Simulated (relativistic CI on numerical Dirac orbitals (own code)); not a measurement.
# Ac XLVIII: computed level list

These numbers are calculated, not measured: Dirac-Coulomb-Breit CI, separate exchange-only KLI orbitals for each configuration, a model potential for QED, unscaled Slater integrals (own radial code, finite nucleus).

Configuration list (outside the closed core [Ar] 3d10): 4s²4p⁶4d⁶, 4s²4p⁶4d⁵4f, 4s²4p⁵4d⁷, 4s²4p⁵4d⁶4f, 4s4p⁶4d⁷, 4s4p⁶4d⁶4f, 4s²4p⁶4d⁵5s, 4s²4p⁶4d⁴4f5s, 4s²4p⁶4d⁵5d, 4s4p⁶4d⁶5s, 4s²4p⁶4d⁵6s, 4p⁶4d⁸, 4p⁵4d⁹, 4p⁵4d⁸4f, 4s²4p⁶4d⁴5s², 4s²4p⁶4d³4f5s², 4s²4p⁵4d⁴4f5s², 4s4p⁶4d⁴4f5s². Double excitations out of closed p, d and f shells are left out; levels of such configurations are missing from the list, as are those of other unlisted configurations, and high levels can miss mixing partners.

The lowest level is 4s²4p⁶4d⁶ ³F4, with 41 % of that term; Hund's rules for 4s²4p⁶4d⁶ give ⁵D with J = 4, of which the calculation keeps J, while another term leads.

```
No.  Configuration  Term  J  E (cm⁻¹)   %  Landé g
  1      4s²4p⁶4d⁶    ³F  4         0  41    1.232
  2      4s²4p⁶4d⁶    ³P  2     34406  37    1.251
  3      4s²4p⁶4d⁶    ³P  0    122264  56         
  4      4s²4p⁶4d⁶    ⁵D  3    348446  59    1.334
  5      4s²4p⁶4d⁶    ⁵D  4    352918  45    1.184
  6      4s²4p⁶4d⁶    ⁵D  1    371544  44    1.248
  7      4s²4p⁶4d⁶    ³G  5    388355  61    1.129
  8      4s²4p⁶4d⁶    ³H  6    388723  64    1.101
  9      4s²4p⁶4d⁶    ³F  2    420134  47    0.990
 10      4s²4p⁶4d⁶    ³D  3    427402  32    1.063
 11      4s²4p⁶4d⁶    ³P  0    464377  62         
 12      4s²4p⁶4d⁶    ³P  1    488349  69    1.249
 13      4s²4p⁶4d⁶    ¹G  4    489654  46    1.050
 14      4s²4p⁶4d⁶    ³D  2    493754  29    1.124
 15      4s²4p⁶4d⁶    ³F  3    496920  57    1.061
 16      4s²4p⁶4d⁶    ⁵D  2    724133  64    1.432
 17      4s²4p⁶4d⁶    ⁵D  0    738839  64         
 18      4s²4p⁶4d⁶    ³H  4    750754  41    1.104
 19      4s²4p⁶4d⁶    ⁵D  3    762863  33    1.202
 20      4s²4p⁶4d⁶    ³H  5    769186  61    1.091
 21      4s²4p⁶4d⁶    ¹I  6    784395  64    1.052
 22      4s²4p⁶4d⁶    ³F  3    799183  43    0.983
 23      4s²4p⁶4d⁶    ³D  1    806538  51    0.984
 24      4s²4p⁶4d⁶    ¹G  4    818368  50    1.042
 25      4s²4p⁶4d⁶    ³F  2    823929  35    1.047
 26      4s²4p⁶4d⁶    ³F  2    878963  64    0.901
 27      4s²4p⁶4d⁶    ³F  4    895551  62    1.159
 28      4s²4p⁶4d⁶    ¹D  2    971585  76    1.024
 29      4s²4p⁶4d⁶    ¹S  0   1053119  79         
 30      4s²4p⁶4d⁶    ³P  1   1133418  59    1.494
 31      4s²4p⁶4d⁶    ¹G  4   1187842  36    1.033
 32      4s²4p⁶4d⁶    ³P  2   1212610  30    1.176
 33      4s²4p⁶4d⁶    ³F  3   1220789  37    1.066
 34      4s²4p⁶4d⁶    ³P  0   1573343  61         
 35      4d⁵(2F)4f   ³H°  4   2121070  18    1.058
 36      4d⁵(2D)4f   ³F°  3   2132673  17    1.082
 37      4d⁵(2F)4f   ³F°  2   2153411  23    1.045
 38     4p⁵4d⁷(4F)   ⁵G°  6   2156776  60    1.257
 39      4d⁵(4P)4f   ⁵D°  1   2172162  23    1.135
 40    4s²4p⁶4d⁵4f   ³G°  5   2172225  14    1.158
 41     4p⁵4d⁷(2G)   ³G°  5   2181850  27    1.158
 42     4p⁵4d⁷(2P)   ³D°  3   2191300  45    1.243
 43      4d⁵(2D)4f   ³P°  0   2191788  32         
 44     4p⁵4d⁷(2D)   ³P°  0   2201386  46         
 45     4p⁵4d⁷(2P)   ³P°  2   2210390  22    1.225
```

Energies count from the lowest computed level; ° marks odd parity. Percentages are summed over parent terms; the parents shown are those of the largest component, closed shells are left out there.

The mean weight of the leading LS term, summed over parents, in these 45 levels is 46 %, and that of the leading jj configuration (from the same eigenvectors) 93 %, so jj coupling describes them better and the LS labels are nominal.

At this charge energies of transitions that change n are usually good to better than 1 %, and those within a shell (Δn = 0) to a few per cent.

LS names give the leading component of a level, which can be under half, so a name can repeat, a term be missing and a line seem to break the LS rules.

Cost: the calculation behind this took 12 s on one thread of Arm Neoverse V1. The host was shared, so the time is rough.
